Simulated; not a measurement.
`C[AsH]C[SiH3]` + CH₄ → `CC[AsH]C` + SiH₄ at 600 K and 1 bar (formal exchange of groups at a C–Si bond).

Gas-phase electronic energies from the program, PBE0-D4/def2-TZVP geometries. CBS: MP2 limit from def2 TZ/QZ plus the TZ coupled-cluster correction, frozen cores. This one scheme is used for every species. For As outer-core shells are correlated without core-valence functions, which leaves a few kJ/mol of doubt a bond. Scalar relativity is left out up to krypton. Each species was taken in one conformer, which may not be the lowest.

| species | CCSD(T)/CBS energy (Eh) | H − E (kJ/mol) | S (J/(mol·K)) |
| --- | --- | --- | --- |
| `C[AsH]C[SiH3]` | -2605.60300 | 324.9 | 475.9 |
| CH₄ | -40.46206 | 140.4 | 215.7 |
| `CC[AsH]C` | -2354.58221 | 353.1 | 437.4 |
| SiH₄ | -291.46306 | 108.7 | 242.3 |

H − E and S are ideal-gas, rigid-rotor, harmonic terms from PBE0-D4/def2-TZVP, for one conformer and one mirror image of each species. 1 Eh = 2625.50 kJ/mol, R = 8.31446 J/(mol·K).

Question: By hand: ΔE, ΔH, ΔS and ΔG.

Answer: ΔE = (-2354.58221) + (-291.46306) − (-2605.60300) − (-40.46206) = 0.01979 Eh = 52.0 kJ/mol. Δ(H − E) = 353.1 + 108.7 − 324.9 − 140.4 = -3.5, so ΔH = 48.5 kJ/mol. ΔS = 437.4 + 242.3 − 475.9 − 215.7 = -11.9 J/(mol·K). ΔG = 48.5 − 600 × (-11.9)/1000 = 55.6 kJ/mol.

Question: By hand: the equilibrium constant, and the temperature at which ΔG would vanish if ΔH and ΔS stayed fixed.

Answer: log₁₀ K = −ΔG/(RT ln 10) = -4.8. ΔH and −TΔS have one sign here, so there is no such temperature.

The number of gas molecules stays the same, so ΔS is small and ΔH decides. A doubt of 5 kJ/mol in ΔE shifts log₁₀ K by 0.4 here. Other conformers and mirror images would add mixing entropy, several J/(mol·K) or more a flexible species. Modes under 60 cm⁻¹, often nearly free rotors, make the harmonic entropy too high. These are equilibria of isolated gas molecules and say nothing of rates. Largest T1 diagnostic: 0.011 (customary marks: 0.02 for closed shells, 0.045 for open ones).

ΔS is within the doubt of such terms, so its sign, and with it that verdict, could turn.

Wall times of runs on species here (5 to 13 atoms): PBE0-D4/def2-TZVP relaxation (4 runs), 0.85 to 64 s each; PBE0-D4/def2-TZVP vibrational analysis (4 runs), 1.7 s to 3.7 min each. They ran on 2 to 4 threads of Intel Xeon at 2.8 GHz or virtual AMD Turin (where recorded). Some hosts were shared, and the program was a development build.
